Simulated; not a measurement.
Reactions of CH$_{6}$B$_{3}$Cl (`BB(C)BCl`).

Isolated molecules relaxed with PBE0-D4/def2-TZVP; ΔE leaves out vibrations. CCSD(T)/CBS adds triple-zeta CCSD(T) − MP2 to the extrapolated MP2 energy (def2 sets, frozen cores). DFT in def2-TZVPP. Elements past krypton have def2 core potentials. For Br, Se, Te outer-core shells are correlated without core-valence functions, which leaves a few kJ/mol of doubt a bond. Scalar relativity is left out up to krypton. One conformer a species, not always the lowest. Close contacts that the SMILES don't draw, and that count in the energies: Cl···Al 2.55 Å in `[CH3][Al]([CH3])[O]BCl`.

```json
{"reaction": "`BB(C)BCl` + `C=C([SiH3])Br` → `BC(=C)Br` + `CB([SiH3])BCl`", "CCSD(T)/CBS(def2) (kJ/mol)": "-12"}
{"reaction": "`BB(C)BCl` + `[CH3][Al]([CH3])[OH]` → `[CH3][Al]([CH3])[O]BCl` + `BBC`", "CCSD(T)/CBS(def2) (kJ/mol)": "-165"}
{"reaction": "`BB(C)BCl` + `[SiH3][SeH]` → `[SiH3][Se]BCl` + `BBC`", "CCSD(T)/CBS(def2) (kJ/mol)": "-77"}
{"reaction": "`BB(C)BCl` + ethanol → `CCOBCl` + `BBC`", "CCSD(T)/CBS(def2) (kJ/mol)": "-149"}
{"reaction": "`BB(C)BCl` + `Cl[SiH]1C[SiH2]1` → `BB(C)Cl` + `ClB[SiH]1C[SiH2]1`", "CCSD(T)/CBS(def2) (kJ/mol)": "-15"}
{"reaction": "`BB(C)BCl` + `[SiH3][SiH2]CCl` → `BB(C)CCl` + `[SiH3][SiH2]BCl`", "CCSD(T)/CBS(def2) (kJ/mol)": "?"}
{"reaction": "`BB(C)BCl` + `CCN` → `NCBCl` + `BB(C)C`", "CCSD(T)/CBS(def2) (kJ/mol)": "-46"}
{"reaction": "`BB(C)BCl` + `CCCS` → `BB(C)CC` + `SCBCl`", "CCSD(T)/CBS(def2) (kJ/mol)": "-38"}
{"reaction": "`BB(C)BCl` + H₂Te → `ClB[TeH]` + `BBC`", "CCSD(T)/CBS(def2) (kJ/mol)": "?"}
{"reaction": "`BB(C)BCl` + `C#CC[SiH3]` → `BCC#C` + `CB([SiH3])BCl`", "CCSD(T)/CBS(def2) (kJ/mol)": "?"}
```

Question: Fill in the missing values. (Estimate.)

Answer: the program gave: `BB(C)BCl` + `[SiH3][SiH2]CCl` → `BB(C)CCl` + `[SiH3][SiH2]BCl`: -8.3 kJ/mol; `BB(C)BCl` + H₂Te → `ClB[TeH]` + `BBC`: -65.3 kJ/mol; `BB(C)BCl` + `C#CC[SiH3]` → `BCC#C` + `CB([SiH3])BCl`: +6.1 kJ/mol.

Largest T1 diagnostic: 0.015, for `ClB[SiH]1C[SiH2]1`.

Wall times of runs on species here (3 to 15 atoms): PBE0-D4/def2-TZVPP single point (27 runs), 0.25 to 6.5 s each on 2 to 4 threads, plus one NVIDIA H100 GPU for one of the runs; PBE0-D4/def2-TZVP vibrational analysis (19 runs), 1.5 s to 4.7 min each on 2 to 4 threads. They ran on various AMD EPYC, Arm Neoverse and Intel Xeon processors (where recorded). Some hosts and some GPUs were shared, so the times are rough. The program was a development build.
